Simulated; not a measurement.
Basis-set extrapolation for C₂H₉ClSSi₂, SMILES `C[SiH](C)S[SiH2]Cl` (PBE0-D4/def2-TZVP geometry, frozen core). Multiplicity 1, RHF reference.

|  | def2-TZVPP | def2-QZVPP |
| --- | --- | --- |
| HF | -1516.088550 | -1516.134203 |
| MP2 correlation | -0.971023 | -1.048703 |
| CCSD(T) correlation | -1.097332 | not run |

Energies in hartree. Use E(X) = E(∞) + A·exp(−7.88·√X) for Hartree–Fock and E(X) = E(∞) + B·X^(−2.97) for correlation, with X = 3 and 4, and add CCSD(T) minus MP2 of the smaller set to the MP2 limit.

Question: What is the CCSD(T) energy at the basis-set limit?

Answer: HF limit: -1516.134203 + (-0.045653) × 0.13774 = -1516.14049. MP2 limit: -1.048703 + (-0.077680) × 0.74074 = -1.10624. Higher-order term: -1.097332 − (-0.971023) = -0.12631. Total: -1517.37304 hartree, 491.4 kJ/mol below CCSD(T)/def2-TZVPP.

Wall times of runs on this molecule (15 atoms): PBE0-D4/def2-TZVPP single point, 8.5 s; PBE0-D4/def2-TZVP relaxation, 62 s. They ran on one NVIDIA H100 GPU, with 2 threads of AMD EPYC 7R13. The hosts and some GPUs were shared, so the times are rough. The program was a development build.
